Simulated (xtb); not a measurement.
xtb input (GFN1-xTB):

```bash
xtb mol.xyz --gfn 1 --sp --chrg 0 --uhf 0
```
mol.xyz:
```
5

Si     0.23221123    -0.14228547     0.35668380
F     -0.90078658    -0.95744892    -0.40825915
F      0.39676744     1.26628240    -0.36593023
H      1.49823902    -0.87873003     0.23656190
H     -0.21302390     0.09122531     1.73756926
```

Output:

```
-----------------------------------------------------------
     |                   =====================                   |
     |                           x T B                           |
     |                   =====================                   |
     |                         S. Grimme                         |
     |          Mulliken Center for Theoretical Chemistry        |
     |                    University of Bonn                     |
      -----------------------------------------------------------

   xtb is free software: you can redistribute it and/or modify it under
   the terms of the GNU Lesser General Public License as published by
   the Free Software Foundation, either version 3 of the License, or
   (at your option) any later version.

   xtb is distributed in the hope that it will be useful,
   but WITHOUT ANY WARRANTY; without even the implied warranty of
   MERCHANTABILITY or FITNESS FOR A PARTICULAR PURPOSE.  See the
   GNU Lesser General Public License for more details.

   Cite this work as:
   * C. Bannwarth, E. Caldeweyher, S. Ehlert, A. Hansen, P. Pracht,
     J. Seibert, S. Spicher, S. Grimme, WIREs Comput. Mol. Sci., 2020, 11,
     e01493. DOI: 10.1002/wcms.1493

   for GFN2-xTB:
   * C. Bannwarth, S. Ehlert and S. Grimme., J. Chem. Theory Comput., 2019,
     15, 1652-1671. DOI: 10.1021/acs.jctc.8b01176
   for GFN1-xTB:
   * S. Grimme, C. Bannwarth, P. Shushkov, J. Chem. Theory Comput., 2017,
     13, 1989-2009. DOI: 10.1021/acs.jctc.7b00118
   for GFN0-xTB:
   * P. Pracht, E. Caldeweyher, S. Ehlert, S. Grimme, ChemRxiv, 2019, preprint.
     DOI: 10.26434/chemrxiv.8326202.v1
   for GFN-FF:
   * S. Spicher and S. Grimme, Angew. Chem. Int. Ed., 2020, 59, 15665-15673.
     DOI: 10.1002/anie.202004239

   for ALPB and GBSA implicit solvation:
   * S. Ehlert, M. Stahn, S. Spicher, S. Grimme, J. Chem. Theory Comput.,
     2021, 17, 4250-4261. DOI: 10.1021/acs.jctc.1c00471

   for ddCOSMO and CPCM-X implicit solvation:
   * M. Stahn, S. Ehlert, S. Grimme, J. Phys. Chem. A,
     2023, XX, XXXX-XXXX. DOI: 10.1021/acs.jpca.3c04382

   for DFT-D4:
   * E. Caldeweyher, C. Bannwarth and S. Grimme, J. Chem. Phys., 2017,
     147, 034112. DOI: 10.1063/1.4993215
   * E. Caldeweyher, S. Ehlert, A. Hansen, H. Neugebauer, S. Spicher,
     C. Bannwarth and S. Grimme, J. Chem. Phys., 2019, 150, 154122.
     DOI: 10.1063/1.5090222
   * E. Caldeweyher, J.-M. Mewes, S. Ehlert and S. Grimme, Phys. Chem. Chem. Phys.
     2020, 22, 8499-8512. DOI: 10.1039/D0CP00502A

   for sTDA-xTB:
   * S. Grimme and C. Bannwarth, J. Chem. Phys., 2016, 145, 054103.
     DOI: 10.1063/1.4959605

   in the mass-spec context:
   * V. Asgeirsson, C. Bauer and S. Grimme, Chem. Sci., 2017, 8, 4879.
     DOI: 10.1039/c7sc00601b
   * J. Koopman and S. Grimme, ACS Omega 2019, 4, 12, 15120-15133.
     DOI: 10.1021/acsomega.9b02011

   for metadynamics refer to:
   * S. Grimme, J. Chem. Theory Comput., 2019, 155, 2847-2862
     DOI: 10.1021/acs.jctc.9b00143

   for SPH calculations refer to:
   * S. Spicher and S. Grimme, J. Chem. Theory Comput., 2021, 17, 1701-1714
     DOI: 10.1021/acs.jctc.0c01306

   for ONIOM refer to:
   * C. Plett, A. Katbashev, S. Ehlert, S. Grimme, M. Bursch,
     Phys. Chem. Chem. Phys., 2023, 25, 17860-17868. DOI: 10.1039/D3CP02178E

   for DIPRO refer to:
   * J. Kohn, N. Gildemeister, S. Grimme, D. Fazzi, A. Hansen,
     J. Chem. Phys., 2023, just accepted.

   for PTB refer to:
   * S. Grimme, M. Mueller, A. Hansen, J. Chem. Phys., 2023, 158, 124111.
     DOI: 10.1063/5.0137838

   with help from (in alphabetical order)
   P. Atkinson, C. Bannwarth, F. Bohle, G. Brandenburg, E. Caldeweyher
   M. Checinski, S. Dohm, S. Ehlert, S. Ehrlich, I. Gerasimov, C. Hölzer
   A. Katbashev, J. Kohn, J. Koopman, C. Lavigne, S. Lehtola, F. März, M. Müller,
   F. Musil, H. Neugebauer, J. Pisarek, C. Plett, P. Pracht, F. Pultar,
   J. Seibert, P. Shushkov, S. Spicher, M. Stahn, M. Steiner, T. Strunk,
   J. Stückrath, T. Rose, and J. Unsleber

   ID    Z sym.   atoms
    1   14 Si     1
    2    9 F      2, 3
    3    1 H      4, 5

           -------------------------------------------------
          |                Calculation Setup                |
           -------------------------------------------------

           -------------------------------------------------
          |                 G F N 1 - x T B                 |
           -------------------------------------------------

        Reference                      10.1021/acs.jctc.7b00118
      * Hamiltonian:
        H0-scaling (s, p, d)           1.850000    2.250000    2.000000
        zeta-weighting                 0.000000
      * Dispersion:
        s8                             2.400000
        a1                             0.630000
        a2                             5.000000
        s9                             0.000000
      * Repulsion:
        kExp                           1.500000
        rExp                           1.000000
      * Coulomb:
        alpha                          2.000000
        third order                    atomic
        anisotropic                    false
      * Halogen bond correction:
        rad-scale                      1.300000
        damping                        0.440000

          ...................................................
          :                      SETUP                      :
          :.................................................:
          :  # basis functions                  22          :
          :  # atomic orbitals                  21          :
          :  # shells                           11          :
          :  # electrons                        20          :
          :  # halogen bonds                     0          :
          :  max. iterations                   250          :
          :  Hamiltonian                  GFN1-xTB          :
          :  restarted?                      false          :
          :  GBSA solvation                  false          :
          :  PC potential                    false          :
          :  electronic temp.          300.0000000     K    :
          :  accuracy                    1.0000000          :
          :  -> integral cutoff          0.2500000E+02      :
          :  -> integral neglect         0.1000000E-07      :
          :  -> SCF convergence          0.1000000E-05 Eh   :
          :  -> wf. convergence          0.2000000E-04 e    :
          :  Broyden damping             0.4000000          :
          :  net charge                          0          :
          :  unpaired electrons                  0          :
          ...................................................

 iter      E             dE          RMSdq      gap      omega  full diag
   1    -13.4184436 -0.134184E+02  0.693E+00    8.67       0.0  T
   2    -13.4275116 -0.906795E-02  0.383E+00    8.16       1.0  T
   3    -13.4281668 -0.655228E-03  0.511E-01    7.79       1.0  T
   4    -13.4280669  0.999192E-04  0.278E-01    8.04       1.0  T
   5    -13.4287211 -0.654202E-03  0.645E-02    7.96       1.0  T
   6    -13.4287049  0.162302E-04  0.549E-02    7.93       1.0  T
   7    -13.4287279 -0.230386E-04  0.401E-04    7.95     111.6  T
   8    -13.4287279 -0.104115E-08  0.514E-05    7.95     870.0  T
   9    -13.4287279 -0.717115E-11  0.335E-05    7.95    1333.5  T

   *** convergence criteria satisfied after 9 iterations ***

         #    Occupation            Energy/Eh            Energy/eV
      -------------------------------------------------------------
         1        2.0000           -0.8454505             -23.0059
       ...           ...                  ...                  ...
         4        2.0000           -0.5667333             -15.4216
         5        2.0000           -0.5593703             -15.2212
         6        2.0000           -0.5555179             -15.1164
         7        2.0000           -0.5520715             -15.0226
         8        2.0000           -0.5358146             -14.5803
         9        2.0000           -0.5195154             -14.1367
        10        2.0000           -0.4662267             -12.6867 (HOMO)
        11                         -0.1741674              -4.7393 (LUMO)
        12                         -0.1581117              -4.3024
        13                         -0.0793046              -2.1580
        14                         -0.0602750              -1.6402
        15                         -0.0533645              -1.4521
       ...                                ...                  ...
        21                          1.2708718              34.5822
      -------------------------------------------------------------
                  HL-Gap            0.2920594 Eh            7.9473 eV
             Fermi-level           -0.3201971 Eh           -8.7130 eV

 SCC (total)                   0 d,  0 h,  0 min,  0.007 sec
 SCC setup                      ...        0 min,  0.000 sec (  2.748%)
 Dispersion                     ...        0 min,  0.000 sec (  1.062%)
 classical contributions        ...        0 min,  0.000 sec (  0.363%)
 integral evaluation            ...        0 min,  0.001 sec ( 19.297%)
 iterations                     ...        0 min,  0.002 sec ( 26.161%)
 molecular gradient             ...        0 min,  0.003 sec ( 34.665%)
 printout                       ...        0 min,  0.000 sec (  3.052%)

         :::::::::::::::::::::::::::::::::::::::::::::::::::::
         ::                     SUMMARY                     ::
         :::::::::::::::::::::::::::::::::::::::::::::::::::::
         :: total energy             -13.387707980025 Eh    ::
         :: gradient norm              0.020823932765 Eh/a0 ::
         :: HOMO-LUMO gap              7.947340018845 eV    ::
         ::.................................................::
         :: SCC energy               -13.428727909201 Eh    ::
         :: -> electrostatic           0.021505431115 Eh    ::
         :: repulsion energy           0.041785507646 Eh    ::
         :: dispersion energy         -0.000765578470 Eh    ::
         :: halogen bond corr.         0.000000000000 Eh    ::
         :: add. restraining           0.000000000000 Eh    ::
         :: total charge               0.000000000000 e     ::
         :::::::::::::::::::::::::::::::::::::::::::::::::::::

           -------------------------------------------------
          |                Property Printout                |
           -------------------------------------------------

    * Orbital Energies and Occupations

         #    Occupation            Energy/Eh            Energy/eV
      -------------------------------------------------------------
         1        2.0000           -0.8454505             -23.0059
         2        2.0000           -0.8453999             -23.0045
         3        2.0000           -0.6098251             -16.5942
         4        2.0000           -0.5667333             -15.4216
         5        2.0000           -0.5593703             -15.2212
         6        2.0000           -0.5555179             -15.1164
         7        2.0000           -0.5520715             -15.0226
         8        2.0000           -0.5358146             -14.5803
         9        2.0000           -0.5195154             -14.1367
        10        2.0000           -0.4662267             -12.6867 (HOMO)
        11                         -0.1741674              -4.7393 (LUMO)
        12                         -0.1581117              -4.3024
        13                         -0.0793046              -2.1580
        14                         -0.0602750              -1.6402
        15                         -0.0533645              -1.4521
        16                          0.0298249               0.8116
        17                          0.0763883               2.0786
Note: The following floating-point exceptions are signalling: IEEE_DENORMAL
normal termination of xtb
        18                          0.1173175               3.1924
        19                          0.7193936              19.5757
        20                          1.1099090              30.2022
        21                          1.2708718              34.5822
      -------------------------------------------------------------
                  HL-Gap            0.2920594 Eh            7.9473 eV
             Fermi-level           -0.3201971 Eh           -8.7130 eV

  Mulliken/CM5 charges         n(s)   n(p)   n(d)
     1Si    0.51561  0.30388   1.123  1.431  0.930
     2F    -0.22049 -0.20010   1.763  5.458  0.000
     3F    -0.22049 -0.20010   1.763  5.458  0.000
     4H    -0.03732  0.04816   1.037  0.000  0.000
     5H    -0.03732  0.04816   1.037  0.000  0.000

Wiberg/Mayer (AO) data.
largest (>0.10) Wiberg bond orders for each atom

 ---------------------------------------------------------------------------
     #   Z sym  total        # sym  WBO       # sym  WBO       # sym  WBO
 ---------------------------------------------------------------------------
     1  14 Si   4.466 --     2 F    1.296     3 F    1.296     4 H    0.937
                             5 H    0.937
     2   9 F    1.341 --     1 Si   1.296
     3   9 F    1.341 --     1 Si   1.296
     4   1 H    0.996 --     1 Si   0.937
     5   1 H    0.996 --     1 Si   0.937
 ---------------------------------------------------------------------------

Topologies differ in total number of bonds
Writing topology from bond orders to xtbtopo.mol

 dipole moment from electron density (au)
     X       Y       Z
   0.2859  -0.1752   0.4391  total (Debye):    1.404

           -------------------------------------------------
          | TOTAL ENERGY              -13.387707980025 Eh   |
          | GRADIENT NORM               0.020823932765 Eh/α |
          | HOMO-LUMO GAP               7.947340018845 eV   |
           -------------------------------------------------

------------------------------------------------------------------------
------------------------------------------------------------------------
 total:
 SCF:
```
